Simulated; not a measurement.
A structure relaxed at PBE-D4/def2-SVP, charge 0, singlet:

```
atom   x (Å)   y (Å)   z (Å)
 Zn1  -0.102   0.202   0.495
  C2   0.785   1.167   1.930
  H3   1.240   2.110   1.562
  H4   1.594   0.559   2.387
  H5   0.069   1.433   2.736
  C6  -0.972  -0.759  -0.945
  C7  -0.369  -1.115  -2.099
  H8  -2.038  -1.049  -0.845
  H9   0.690  -0.883  -2.318
 H10  -0.896  -1.664  -2.903
```

Question: Give its formula, name or SMILES.

Answer: ZnMe(vinyl) (C3H6Zn).

Question: Summarise the bond lengths by kind (pairs closer than 1.2 times the sum of covalent radii, bridged metal pairs left out).

Answer: 2 × C–Zn 1.94 Å; 1 × C–C 1.35 Å; 6 × C–H 1.11 Å. The metal has 2 neighbours: C 1.94 Å, C 1.94 Å.

Cost: the PBE-D4/def2-SVP relaxation behind this (10 atoms in its input) took 8.5 s (wall time) on 4 threads of Arm Neoverse V1. The host was shared, so the time is rough. The program was a development build.
